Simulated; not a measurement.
A set of 12 reactions (ligand exchange), with CCSD(T)/CBS values in kJ/mol:

```tsv
reaction	ΔE
`SC[SiH2][SeH]` + `P[SeH]` → `P[Se][SiH2][SeH]` + CH₃SH	-72.6
`[CH3][GeH2][AlH][Cl]` + `C[SiH2]O` → `C[SiH2][O][GeH2][CH3]` + `[AlH2][Cl]`	-18.3
`O[SiH](Cl)[Si](O)(O)O` + `N[SiH](O)O` → `O[SiH](O)N[SiH](O)Cl` + `O[SiH](O)O`	-103.5
`F[SiH2]S[SiH2]Cl` + NH₃ → `N[SiH2]S[SiH2]F` + HCl	40.5
`C[NH][Hf]([Cl])([O]C)[N](C)C` + `CNC` → `C[O][Hf]([Cl])([N](C)C)[N](C)C` + CH₃NH₂	-5.4
`COB(C)S` + `O[SiH3]` → `COB(C)O[SiH3]` + H₂S	-60.1
`BC[SiH3]` + `C[SiH2][AlH][OH]` → `C[SiH2][AlH][O][SiH3]` + `BC`	-93.7
`F[SiH]([AlH2])[AlH][Cl]` + CH₃SH → `C[S][AlH][Cl]` + `F[SiH2][AlH2]`	-88.7
`[NH2][Al]([OH])[CH]=O` + H₂S → `[NH2][Al]([OH])[SH]` + `C=O`	-125.1
`CB[SiH2]S` + HCl → `CB[SiH2]Cl` + H₂S	-34.5
`CO[B](C)[AlH2]` + `O[SiH](O)[SiH3]` → `O[SiH]([SiH3])[O][AlH2]` + `CBOC`	-211.3
`[NH2][Hf]([NH2])([Cl])[Cl]` + HCl → `[NH2][Hf]([Cl])([Cl])[Cl]` + NH₃	-93.0
```

Isolated molecules relaxed with PBE0-D4/def2-TZVP; ΔE leaves out vibrations. CCSD(T)/CBS adds triple-zeta CCSD(T) − MP2 to the extrapolated MP2 energy (def2 sets, frozen cores). This one scheme is used for every species. Functionals use def2-TZVPP. B3LYP here is the variant with VWN-RPA as its local correlation; programs differ in this. Elements past krypton have def2 core potentials. For Ge, Hf, Se outer-core shells are correlated without core-valence functions, which leaves a few kJ/mol of doubt a bond. Scalar relativity is left out up to krypton. Each species was taken in one conformer, which may not be the lowest. Close contacts that the SMILES don't draw, and that count in the energies: Cl···Al 2.51 Å in `F[SiH]([AlH2])[AlH][Cl]`.

Question: Give the mean, mean absolute and largest difference (level minus CCSD(T)/CBS, kJ/mol) for: PBE0-D4, B3LYP-D4, ωB97X-V, PBE, r2SCAN, HF/def2-TZVPP, MP2/def2-TZVPP, SCS-MP2/def2-TZVPP, CCSD/def2-TZVPP, HF/def2-QZVPP, MP2/def2-QZVPP, SCS-MP2/def2-QZVPP, MP2/CBS(def2), CCSD/CBS(def2). (Best estimate.)

Answer: the program gave:
```json
{"level": "PBE0-D4", "mean": "6.1", "mean absolute": "6.8", "largest": "16.4"}
{"level": "B3LYP-D4", "mean": "0.1", "mean absolute": "2.7", "largest": "6.6"}
{"level": "ωB97X-V", "mean": "0.8", "mean absolute": "2.5", "largest": "-5.2"}
{"level": "PBE", "mean": "11.2", "mean absolute": "11.4", "largest": "25.2"}
{"level": "r2SCAN", "mean": "2.0", "mean absolute": "3.0", "largest": "6.4"}
{"level": "HF/def2-TZVPP", "mean": "-12.8", "mean absolute": "15.0", "largest": "-31.8"}
{"level": "MP2/def2-TZVPP", "mean": "-3.5", "mean absolute": "4.2", "largest": "-9.2"}
{"level": "SCS-MP2/def2-TZVPP", "mean": "-4.6", "mean absolute": "4.8", "largest": "-13.1"}
{"level": "CCSD/def2-TZVPP", "mean": "-2.0", "mean absolute": "3.3", "largest": "-6.2"}
{"level": "HF/def2-QZVPP", "mean": "-13.5", "mean absolute": "15.7", "largest": "-31.9"}
{"level": "MP2/def2-QZVPP", "mean": "-3.4", "mean absolute": "4.5", "largest": "-10.0"}
{"level": "SCS-MP2/def2-QZVPP", "mean": "-4.7", "mean absolute": "4.7", "largest": "-11.9"}
{"level": "MP2/CBS(def2)", "mean": "-3.0", "mean absolute": "4.6", "largest": "-9.2"}
{"level": "CCSD/CBS(def2)", "mean": "-1.5", "mean absolute": "2.2", "largest": "-4.6"}
```

The largest T1 diagnostic in the set is 0.015, for `C=O` (customary mark 0.02).

CCSD(T)/CBS is a level of theory with its own doubt, and the functionals carry their triple-zeta basis error, so these figures describe this set and don't rank the functionals.

Wall times of runs on species here (2 to 25 atoms): PBE0-D4/def2-TZVPP single point (42 runs), 0.2 to 19 s each on 2 to 4 threads, plus one NVIDIA H100 GPU for 6 of the runs; B3LYP-D4/def2-TZVPP single point (42 runs), 0.25 to 24 s each on 2 to 4 threads, plus one NVIDIA H100 GPU for 6 of the runs; CCSD(T)/def2-QZVPP single point (10 runs), 0.95 to 33 s each on 2 to 4 threads, plus one NVIDIA H100 GPU for 4 of the runs; MP2/def2-QZVPP single point (32 runs), 3.7 to 74 s each on 2 to 4 threads, plus one NVIDIA H100 GPU for 7 of the runs; CCSD(T)/def2-TZVPP single point (42 runs), 0.25 s to 7.1 min each on 2 to 4 threads, plus one NVIDIA H100 GPU for 9 of the runs; PBE0-D4/def2-TZVP vibrational analysis (31 runs), 1.5 s to 7.7 min each on 2 to 4 threads, plus one NVIDIA H100 GPU for one of the runs. They ran on various AMD EPYC, Arm Neoverse and Intel Xeon processors (where recorded). Some hosts and some GPUs were shared, and the program was a development build.
